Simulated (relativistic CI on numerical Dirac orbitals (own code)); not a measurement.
## Electric-dipole lines of Ts⁵⁺

Calculated at this level of theory: Dirac-Coulomb-Breit CI, orbitals from a KLI potential per configuration, a model potential for QED, valence Slater integrals scaled by 0.85, P86 correlation energy added to each configuration (own radial code, finite nucleus).

Configurations in the expansion (outside the closed core [Rn] 5f14): 6d10 7s2, 6d10 7s 7p, 6d10 7s 7d, 6d9 7s2 6f, 6d9 7s2 7p, 6d10 7s 7f, 6d10 7s 6f, 6d10 7s 8s, 6d10 7s 8p, 6d10 7p2, 6d9 6f 7p2, 6d9 7p3, 6d10 6f2, 6d9 6f3, 6d9 6f2 7p, 6d10 6f 7p. Double excitations out of closed p, d and f shells are left out; levels of such configurations are missing from the list, as are those of other unlisted configurations, and high levels can miss mixing partners.

| λ vac (Å) | Lower | Upper | A (s⁻¹) | gf | Branching (%) |
| --- | --- | --- | --- | --- | --- |
| 202.60 | 6d10 7s2 1S_0 [1] | 6d9 7s2 6f 1P°_1 [64] | 8.81e+11 | 1.63e+01 | n/a |
| 242.16 | 6d10 7s2 1S_0 [1] | 6d9 7s2 6f 3D°_1 [46] | 5.46e+10 | 1.44e+00 | n/a |
| 350.07 | 6d10 7p2 3P_0 [10] | 6d9 7p3 3P°_1 [67] | 1.73e+10 | 9.52e-01 | n/a |
| 363.90 | 6d10 7s2 1S_0 [1] | 6d9 7s2 7p 1P°_1 [13] | 2.30e+10 | 1.37e+00 | 100.0 |
| 407.25 | 6d10 7s 7p 3P°_1 [3] | 6d10 7s 7d 1D_2 [30] | 8.90e+09 | 1.11e+00 | 37.9 |
| 423.71 | 6d10 7s 7p 1P°_1 [7] | 6d10 7p2 1S_0 [60] | 4.50e+10 | 1.21e+00 | 86.2 |
| 424.88 | 6d10 7s 7p 3P°_0 [2] | 6d10 7s 7d 3D_1 [24] | 1.50e+10 | 1.22e+00 | 67.1 |
| 431.98 | 6d10 7s 7p 3P°_2 [6] | 6d10 7p2 3P_2 [47] | 1.55e+10 | 2.16e+00 | 44.1 |
| 434.34 | 6d10 7s 6f 3F°_2 [17] | 6d10 6f 7p 3D_1 [74] | 1.86e+10 | 1.58e+00 | n/a |
| 436.27 | 6d10 7s 6f 3F°_3 [16] | 6d10 6f 7p 3D_3 [72] | 6.04e+09 | 1.21e+00 | n/a |
| 436.38 | 6d10 7s 7p 3P°_1 [3] | 6d10 7s 7d 3D_1 [28] | 8.06e+09 | 6.90e-01 | 51.1 |
| 436.68 | 6d10 7s 7p 3P°_1 [3] | 6d10 7s 7d 3D_2 [27] | 2.63e+10 | 3.75e+00 | 95.1 |
| 437.84 | 6d10 7s 7p 3P°_0 [2] | 6d10 7s 8s 3S_1 [20] | 1.33e+10 | 1.15e+00 | 57.4 |
| 439.76 | 6d10 7s 6f 3F°_2 [17] | 6d10 6f 7p 3D_2 [73] | 1.16e+10 | 1.69e+00 | n/a |
| 440.95 | 6d10 7s 6f 1F°_3 [25] | 6d10 6f 7p 1D_2 [76] | 1.78e+10 | 2.60e+00 | n/a |
| 442.13 | 6d10 7s 6f 3F°_3 [16] | 6d10 6f 7p 3F_4 [70] | 6.34e+09 | 1.67e+00 | n/a |
| 445.68 | 6d10 7s 6f 3F°_4 [18] | 6d10 6f 7p 3D_3 [72] | 5.06e+09 | 1.05e+00 | n/a |
| 447.58 | 6d10 7s 6f 1F°_3 [25] | 6d10 6f 7p 1G_4 [75] | 1.17e+10 | 3.16e+00 | n/a |
| 447.90 | 6d10 7s2 1S_0 [1] | 6d9 7s2 7p 3D°_1 [9] | 1.52e+10 | 1.37e+00 | 100.0 |
| 450.70 | 6d10 7s 6f 3F°_4 [18] | 6d10 6f 7p 3G_5 [71] | 1.66e+10 | 5.56e+00 | n/a |
| 451.39 | 6d10 7s 7p 1P°_1 [7] | 6d10 7p2 3P_2 [47] | 1.59e+10 | 2.43e+00 | 45.4 |
| 451.69 | 6d10 7s 6f 3F°_2 [17] | 6d10 6f 7p 1F_3 [69] | 5.40e+09 | 1.16e+00 | n/a |
| 451.80 | 6d10 7s 6f 3F°_4 [18] | 6d10 6f 7p 3F_4 [70] | 5.84e+09 | 1.61e+00 | n/a |
| 455.64 | 6d10 7s 7p 3P°_1 [3] | 6d10 7s 8s 3S_1 [20] | 7.78e+09 | 7.27e-01 | 33.6 |
| 459.51 | 6d10 7s 6f 3F°_3 [22] | 6d10 6f 7p 3F_4 [70] | 4.51e+09 | 1.29e+00 | n/a |
| 475.10 | 6d10 7s 6f 1F°_3 [25] | 6d10 6f 7p 1F_3 [69] | 6.49e+09 | 1.54e+00 | n/a |
| 476.32 | 6d10 7s2 1S_0 [1] | 6d10 7s 7p 1P°_1 [7] | 7.17e+09 | 7.32e-01 | 100.0 |
| 681.99 | 6d10 7s 7p 3P°_2 [6] | 6d10 7s 7d 1D_2 [30] | 3.15e+09 | 1.10e+00 | 13.4 |
| 727.96 | 6d10 7s 7p 3P°_2 [6] | 6d10 7s 7d 3D_3 [29] | 1.06e+10 | 5.90e+00 | 93.0 |
| 731.65 | 6d10 7s 7p 1P°_1 [7] | 6d10 7s 7d 1D_2 [30] | 9.62e+09 | 3.86e+00 | 40.9 |
| 753.62 | 6d10 7s 7p 3P°_1 [3] | 6d10 7p2 3P_0 [10] | 9.19e+09 | 7.82e-01 | 100.0 |
| 767.82 | 6d10 7s 7p 3P°_2 [6] | 6d10 7s 7d 3D_1 [28] | 5.93e+09 | 1.57e+00 | 37.6 |
| 784.19 | 6d10 7s 7p 3P°_2 [6] | 6d10 7s 7d 3D_1 [24] | 3.39e+09 | 9.38e-01 | 15.2 |
| 805.76 | 6d10 7s 6f 3F°_4 [18] | 6d10 6f 7p 3G_4 [56] | 1.47e+09 | 1.29e+00 | n/a |
| 810.68 | 6d9 7s2 7p 3D°_1 [9] | 6d10 7s 7d 1D_2 [30] | 1.56e+09 | 7.68e-01 | 6.6 |
| 816.79 | 6d10 7s 6f 3F°_4 [18] | 6d10 6f 7p 3D_3 [54] | 2.90e+09 | 2.03e+00 | n/a |
| 836.44 | 6d10 7s 7p 1P°_1 [7] | 6d10 7s 8s 1S_0 [26] | 6.15e+09 | 6.46e-01 | 58.5 |
| 842.49 | 6d10 7s 6f 3F°_2 [17] | 6d10 6f 7p 3G_3 [49] | 1.37e+09 | 1.02e+00 | n/a |
| 870.28 | 6d10 7s 7d 3D_2 [27] | 6d10 7s 7f 1F°_3 [58] | 1.73e+09 | 1.38e+00 | n/a |
| 894.20 | 6d10 7s 7d 3D_2 [27] | 6d10 7s 7f 3F°_3 [53] | 2.42e+09 | 2.03e+00 | n/a |
| 920.38 | 6d10 7s 7d 3D_3 [29] | 6d9 7s2 6f 3G°_4 [61] | 1.32e+09 | 1.51e+00 | n/a |
| 942.66 | 6d10 7s 7d 3D_3 [29] | 6d10 7s 7f 3F°_4 [55] | 4.05e+09 | 4.85e+00 | n/a |
| 1014.0 | 6d10 7s 7d 1D_2 [30] | 6d10 7s 7f 1F°_3 [59] | 1.91e+09 | 2.07e+00 | n/a |
| 1333.2 | 6d10 7s 8s 3S_1 [20] | 6d10 7s 8p 3P°_2 [41] | 1.60e+09 | 2.13e+00 | 45.1 |
| 1718.5 | 6d10 7s 7d 3D_3 [29] | 6d10 7s 8p 3P°_2 [41] | 1.09e+09 | 2.41e+00 | 30.7 |

Terms are leading LS components. Brackets give the number of a level in order of energy, since labels repeat. The list gives strong lines, with weight on those to low levels, without lines whose two gauges differ by over a factor of 2.5, among the lowest 88 of 1413 levels, so that lines to higher ones, which can be the strongest, are missing. Levels whose partners in the same complex of configurations lie outside the list can be far off, and so can their lines. Rates are taken at the computed energies, electric ones in the length gauge.

At this charge configurations can still be misplaced by up to about 7 % of their energy. Levels and lines within the n = 5 or 6 shells can be off by up to 10 % or somewhat more, and those that change n by about 2 %, since core polarisation is missing.

Problem. From the table, what is the radiative lifetime of 6d10 7s 7d 1D_2?

Solution. The listed rates from this level add up to about 2.32e+10 s⁻¹, 99 % of its decay; with all channels τ = 4.26e-11 s.

LS names give the leading component of a level, which can be under half, so a name can repeat, a term be missing and a line seem to break the LS rules.

The calculation behind this took 3.3 s on one thread of Intel Xeon Platinum 8375C (Ice Lake). The host was shared with other jobs, which can slow a run.
